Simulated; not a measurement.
## Which is lower?

The two ends of one reaction step of C2H7Cl4NSn, closed shell (PBE0-D4/def2-TZVP).

A:

Sn1  (-0.987, -0.561, 1.434)
Cl2  (2.845, -1.211, 0.045)
Cl3  (-1.251, -2.832, 1.346)
Cl4  (0.037, 0.089, 3.373)
Cl5  (-3.061, 0.440, 1.312)
H6  (1.589, -0.671, 0.018)
N7  (0.165, 0.023, -0.137)
C8  (0.477, 1.451, -0.147)
C9  (-0.309, -0.450, -1.436)
H10  (-0.385, 2.068, -0.426)
H11  (0.841, 1.765, 0.833)
H12  (1.279, 1.625, -0.871)
H13  (-0.523, -1.519, -1.394)
H14  (-1.203, 0.084, -1.778)
H15  (0.488, -0.299, -2.171)
(Å)

B:

```xyz
15
angstrom
Sn -0.3250 -0.9035 1.5175
Cl 1.9016 -1.8085 1.3991
Cl -1.3184 -2.9917 1.3820
Cl 0.0808 0.2157 3.5037
Cl -2.3538 0.2640 1.0688
H 1.3608 -0.3068 -0.3823
N 0.4177 0.0810 -0.3721
C 0.4914 1.5434 -0.2640
C -0.3066 -0.3680 -1.5678
H -0.5146 1.9395 -0.1352
H 1.0952 1.8142 0.6027
H 0.9405 1.9659 -1.1663
H -0.2700 -1.4563 -1.6280
H -1.3452 -0.0494 -1.4923
H 0.1453 0.0604 -2.4659
```

Program: an electronic-structure code. Basis: def2-TZVPP. Cores are frozen in the correlated methods. Filled d shells of the heavier atoms are correlated. Core potentials replace the inner electrons of the atoms past krypton. The def2 sets are not built for correlating such inner shells, so the correlated values are less sure here. B3LYP uses VWN-RPA correlation.

**Question.** Which structure is lower at CCSD(T), and by how much? (An estimate is asked for; the value comes from the calculation.)

**Answer.** The calculation gives: B, by 23.51 kcal/mol (electronic energy, against the other). By their contacts, A is a complex of C₂H₆Cl₃NSn ([CH3][N]([CH3])[Sn]([Cl])([Cl])[Cl]) + HCl and B is C₂H₇Cl₄NSn ([CH3][NH]([CH3])[Sn]([Cl])([Cl])([Cl])[Cl]).

All methods give the same order:

```json
{"method": "SPW92", "E(B) − E(A) (kcal/mol)": "-24.75"}
{"method": "PBE-D4", "E(B) − E(A) (kcal/mol)": "-23.10"}
{"method": "BLYP-D4", "E(B) − E(A) (kcal/mol)": "-22.59"}
{"method": "r2SCAN-D4", "E(B) − E(A) (kcal/mol)": "-25.07"}
{"method": "B97M-V", "E(B) − E(A) (kcal/mol)": "-27.17"}
{"method": "PBE0-D4", "E(B) − E(A) (kcal/mol)": "-25.07"}
{"method": "B3LYP-D4", "E(B) − E(A) (kcal/mol)": "-24.18"}
{"method": "r2SCAN0-D4", "E(B) − E(A) (kcal/mol)": "-26.24"}
{"method": "BHLYP-D4", "E(B) − E(A) (kcal/mol)": "-26.87"}
{"method": "CAM-B3LYP-D4", "E(B) − E(A) (kcal/mol)": "-24.38"}
{"method": "wB97X-V", "E(B) − E(A) (kcal/mol)": "-25.71"}
{"method": "wB97M-V", "E(B) − E(A) (kcal/mol)": "-26.80"}
{"method": "B2PLYP", "E(B) − E(A) (kcal/mol)": "-23.25"}
{"method": "PBE-QIDH", "E(B) − E(A) (kcal/mol)": "-25.40"}
{"method": "RPA on PBE", "E(B) − E(A) (kcal/mol)": "-22.62"}
{"method": "HF", "E(B) − E(A) (kcal/mol)": "-26.61"}
{"method": "MP2", "E(B) − E(A) (kcal/mol)": "-23.03"}
{"method": "CCSD", "E(B) − E(A) (kcal/mol)": "-23.82"}
{"method": "CCSD(T)", "E(B) − E(A) (kcal/mol)": "-23.51"}
```

No T1 diagnostic of these runs exceeds 0.011.

Labels in which every atom is bracketed show which atoms are joined, not bond orders.

For scale, one of the runs: CCSD(T)/def2-TZVPP, 409 basis functions, launched by `dft run in.yaml --threads 4 --pin off --events-out ev --progress --plain --max-ram 66560MiB --backend cuda --devices 0, --max-vram 37GiB`. Time: 28 s of wall clock on 4 CPU threads of an AMD EPYC 7R13 and a share of one NVIDIA H100; the host was shared. Peak host memory: 0.89 GiB.
